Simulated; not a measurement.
Calculated with a radial shooting solver on a logarithmic mesh with Libxc functionals: scalar-relativistic Kohn-Sham, exchange-only LDA, spin-polarised, spherical densities, finite nucleus; open shells are filled with parallel spins first (spin-orbit coupling, left out, can overturn this in heavy ions); Fermi nuclear charge, rms radius of each element as measured or else 0.836 A^(1/3) + 0.57 fm. Response by self-consistent Sternheimer equations with the Hartree and adiabatic exchange-only LDA kernel, the relativistic mass of each level held fixed and spin-orbit coupling left out. For heavy and open-shell atoms this level of theory can miss by tens of per cent. Estimate the static dipole polarisabilities of No+ ([Rn] 5f14 7s1) and Ti+ ([Ar] 3d2 4s1) and the C6 coefficients of the three pairs.

Answer. alpha = 45.50 and 44.57 bohr^3; C6 = 378.2 (No+-No+), 321.8 (No+-Ti+), 281.7 (Ti+-Ti+) hartree bohr^6.

Run times: of two timed runs behind this, the shorter needed 2.6 s of wall time and the longer 4.2 s, on one thread (processor not recorded).
